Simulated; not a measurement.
Reactions of C$_{2}$H$_{7}$NSn (`C=[N][SnH2][CH3]`).

Program: an electronic-structure code. Geometries: PBE0-D4/def2-TZVP. ΔE: electronic, gas phase. CCSD(T)/CBS is the MP2 limit (def2-TZVPP, def2-QZVPP) plus CCSD(T) − MP2 in def2-TZVPP, frozen cores. This one scheme is used for every species, atoms too. Functionals use def2-TZVPP. Open shells (•) are unrestricted, without spin–orbit coupling. Spin–orbit coupling would lower the free atoms: a little for C; strongly for Sn. Elements past krypton have def2 core potentials. Bonds to Sn are less sure, by a few kJ/mol each and by 10 to 20 or more in all where they break to atoms, as the def2 sets lack core-valence functions. Each species was taken in one conformer, which may not be the lowest.

```json
{"reaction": "`C=[N][SnH2][CH3]` + `CCO[SiH2]N` → `CC[O][SnH2][CH3]` + `C=N[SiH2]N`", "CCSD(T)/CBS(def2) (eV)": "?"}
{"reaction": "`C=[N][SnH2][CH3]` + `C[SiH2]B(N)F` → `[CH3][SnH2][B](N)F` + `C=N[SiH2]C`", "CCSD(T)/CBS(def2) (eV)": "-0.58"}
{"reaction": "`C=[N][SnH2][CH3]` + H₂ → `C=[N][SnH3]` + CH₄", "CCSD(T)/CBS(def2) (eV)": "-0.33"}
{"reaction": "`C=[N][SnH2][CH3]` + `O[SiH](O)N[SiH2]F` → `CN([SiH2]F)[SiH](O)O` + `C=[N][SnH3]`", "CCSD(T)/CBS(def2) (eV)": "0.84"}
{"reaction": "`C=[N][SnH2][CH3]` → `C[N]1[CH2][SnH2]1`", "CCSD(T)/CBS(def2) (eV)": "0.87"}
{"reaction": "`C=[N][SnH2][CH3]` + H₂ → `[CH3][SnH3]` + `C=N`", "CCSD(T)/CBS(def2) (eV)": "?"}
{"reaction": "`C=[N][SnH2][CH3]` → `C=[N][SnH3]` + `[CH2]` (triplet)", "CCSD(T)/CBS(def2) (eV)": "4.88"}
{"reaction": "`C=[N][SnH2][CH3]` → 2 C• + 7 H• + N• + Sn•", "CCSD(T)/CBS(def2) (eV)": "38.57"}
```

(1) Fill in the missing values. (An estimate is asked.)

Largest T1 diagnostic: 0.015, for `C[N]1[CH2][SnH2]1`.

## Answers

(1) Computed: `C=[N][SnH2][CH3]` + `CCO[SiH2]N` → `CC[O][SnH2][CH3]` + `C=N[SiH2]N`: +0.37 eV; `C=[N][SnH2][CH3]` + H₂ → `[CH3][SnH3]` + `C=N`: -0.20 eV.

Wall-clock times of runs on species here (2 to 15 atoms): PBE0-D4/def2-TZVPP single point (16 runs), 0.05 to 16 s each on 2 to 4 threads, plus one NVIDIA H100 GPU for 3 of the runs; PBE0-D4/def2-TZVP vibrational analysis (10 runs), 0.15 s to 2.3 min each on 2 to 4 threads. They ran on various AMD EPYC, Arm Neoverse and Intel Xeon processors (where recorded). Some hosts and some GPUs were shared, so the times are rough. The program was a development build.
